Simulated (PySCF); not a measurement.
These are ωB97X-D3(BJ)/def2-TZVP // PBE0-D3(BJ)/def2-TZVP (PySCF) values and carry that method's errors. Gas-phase values, no solvent. Excitations are Tamm–Dancoff values on a coarser integration grid. The basis has no diffuse functions, so Rydberg states are missing or too high.

Reference species (SMILES): `[SiH3][Si@@H]1C[SiH2]1` (neutral, multiplicity 1).

```
Item                      Value
----------------------  -------
S1 oscillator strength    0.041
S1 excitation (TDA)     5.54 eV
```

Changed species: `C/[SiH]=[SiH]/[SiH3]`.

Task: What does the change do to the S1 oscillator strength and S1 excitation (TDA)?

Result: the S1 oscillator strength increases by 0.424, to 0.465; the S1 excitation (TDA) decreases by 1.34 eV, to 4.20 eV.
